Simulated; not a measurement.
Nb, sextet (core potentials on Nb).

The program was given this input:
Input:
```yaml
crystal:
  periodic: [false, false, false]
  atoms:
    - {symbol: Nb, position_ang: [0.00000000, 0.00000000, 0.00000000]}
basis:
  gaussian:
    orbitals: def2-SVP
hamiltonian:
  xc: pbe0
magnetization: {spin_polarized: true, initial_magnetization: 5}
```

What does this run give for the <S^2>, number of basis functions, total energy?


```json
{
  "<S^2>": "8.751",
  "number_of_basis_functions": "31",
  "total_energy": "-56.8039 Eh"
}
```
